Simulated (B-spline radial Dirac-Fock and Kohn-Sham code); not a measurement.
**Scattering functions of Sn¹¹⁺**

System: tin as Sn¹¹⁺, configuration [Kr] 4d3.

The run's input, task.json:

```json
{"items": [{
  "Z": 50,
  "q": 11,
  "cfg": [[1, 0, 2], [2, 0, 2], [2, 1, 6], [3, 0, 2], [3, 1, 6], [3, 2, 10], [4, 0, 2], [4, 1, 6], [4, 2, 3]],
  "A": 120,
  "rrms": 4.6519,
  "do": ["scatter"],
  "s": [0.0, 0.05, 0.06, 0.08, 0.1, 0.13, 0.16, 0.2, 0.26, 0.33, 0.42, 0.54, 0.68, 0.87, 1.11, 1.41, 1.8, 2.29, 2.91, 3.71, 4.72, 6.01, 7.66],
  "pz": [0, 0.1, 0.15, 0.21, 0.31, 0.45, 0.66, 0.97, 1.4, 2.1, 3.0, 4.4, 6.4, 9.3, 14.0, 20.0, 29.0, 42.0, 62.0, 90.0, 130.0],
  "hv_scatter": [1000, 2000, 5000, 10000, 20000, 100000, 500000, 1000000]
}]}
```

Command: `python xray_run.py task.json out`

Model: Dirac-Fock densities. Program: a B-spline atomic structure program. f₀ is the Fourier transform of the spherical electron density, S the Waller-Hartree incoherent function, and s = sin θ/λ.

| s (Å⁻¹) | f₀ | S |
| --- | --- | --- |
| 0 | 39.000 | 0.000 |
| 0.05 | 38.798 | 0.193 |
| 0.06 | 38.710 | 0.277 |
| 0.08 | 38.487 | 0.487 |
| 0.1 | 38.205 | 0.751 |
| 0.13 | 37.676 | 1.237 |
| 0.16 | 37.030 | 1.818 |
| 0.2 | 36.012 | 2.705 |
| 0.26 | 34.224 | 4.191 |
| 0.33 | 31.898 | 6.009 |
| 0.42 | 28.823 | 8.287 |
| 0.54 | 25.057 | 11.071 |
| 0.68 | 21.535 | 13.933 |
| 0.87 | 18.116 | 17.155 |
| 1.11 | 14.975 | 20.265 |
| 1.41 | 11.711 | 23.294 |
| 1.8 | 8.475 | 26.438 |
| 2.29 | 6.235 | 29.378 |
| 2.91 | 4.995 | 31.936 |
| 3.71 | 3.944 | 34.097 |
| 4.72 | 2.782 | 35.756 |
| 6.01 | 1.835 | 36.883 |
| 7.66 | 1.311 | 37.620 |

f₀ starts at the number of electrons, 39, and has fallen to half at s ≈ 0.79 Å⁻¹. The sum of ⟨r²⟩ over the electrons is 11.02 bohr².

Values without a named source are computed, but for edge energies of neutral atoms, which are taken from tables.
